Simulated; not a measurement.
Computed with an electronic-structure code on PBE0-D4/def2-TZVP structures; ΔE is electronic, products minus reactants. CBS: MP2 limit from def2 TZ/QZ plus the TZ coupled-cluster correction, frozen cores. This one scheme is used for every species. DFT in def2-TZVPP. For Ga outer-core shells are correlated without core-valence functions, which leaves a few kJ/mol of doubt a bond. Scalar relativity is left out up to krypton. One conformer a species, not always the lowest.

Reaction (redistribution): `[F][Al]([Cl])[Cl]` + `CC[N](C)[GaH][Cl]` → `CC[N](C)[Al]([Cl])[Cl]` + `[F][GaH][Cl]`

```tsv
level	ΔE (kcal/mol)
PBE0-D4	9.8
CCSD(T)/def2-TZVPP	11.3
```

Problem. What does CCSD(T)/CBS give? (Estimate.)

Solution. The program gave: +12.8 kcal/mol. The listed levels differ from it by -3.0, -1.5 kcal/mol.

Largest T1 diagnostic among the species: 0.013.

In def2-TZVPP, CCSD(T) changes the Hartree–Fock value by +2.5 kcal/mol (the triples alone add +0.1 kcal/mol) and MP2 changes it by +2.9 kcal/mol.

CCSD(T)/CBS has its own doubt, a few kJ/mol and more with outer-core shells, so smaller differences from it don't rank the levels.

Wall-clock times of runs on species here: PBE0-D4/def2-TZVP relaxation (4 runs), 3.8 to 59 s each. They ran on 2 to 4 threads of AMD EPYC 7R13 or Intel Xeon 6975P-C (where recorded), plus one NVIDIA H100 GPU for 2 of the runs. Some shared hosts and GPUs; development build.
